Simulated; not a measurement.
Reactions of F2OSW, SMILES `[O]=[W]([F])([F])=[S]`.

Isolated molecules relaxed with PBE0-D4/def2-TZVP; ΔE leaves out vibrations. CCSD(T)/CBS is the MP2 limit (def2-TZVPP, def2-QZVPP) plus CCSD(T) − MP2 in def2-TZVPP, frozen cores. This one scheme is used for every species. def2 core potentials past Kr. For W outer-core shells are correlated without core-valence functions, which leaves a few kJ/mol of doubt a bond. Each species was taken in one conformer, which may not be the lowest.

Order these by ΔE at CCSD(T)/CBS, lowest first. (An estimate is asked.)
A. `[O]=[W]([F])([F])=[S]` + CH₄ → `[CH3][W](=[O])([F])=[S]` + H–F
B. `[O]=[W]([F])([F])=[S]` + CH₃OH → `C[O][W](=[O])([F])=[S]` + H–F
C. `[O]=[W]([F])([F])=[S]` + H₂O → `[O]=[W]([OH])([F])=[S]` + H–F
D. `[O]=[W]([F])([F])=[S]` + NH₃ → `[NH2][W](=[O])([F])=[S]` + H–F

B (-2.4 kcal/mol), C (+2.5 kcal/mol), D (+5.5 kcal/mol), A (+26.7 kcal/mol).

Largest T1 diagnostic: 0.023, for `[CH3][W](=[O])([F])=[S]`.

Wall times of runs on species here: PBE0-D4/def2-TZVP vibrational analysis (9 runs), 0.8 s to 3.5 min each. They ran on 2 to 4 threads of various AMD EPYC and Arm Neoverse processors (where recorded). Some shared hosts; development build.
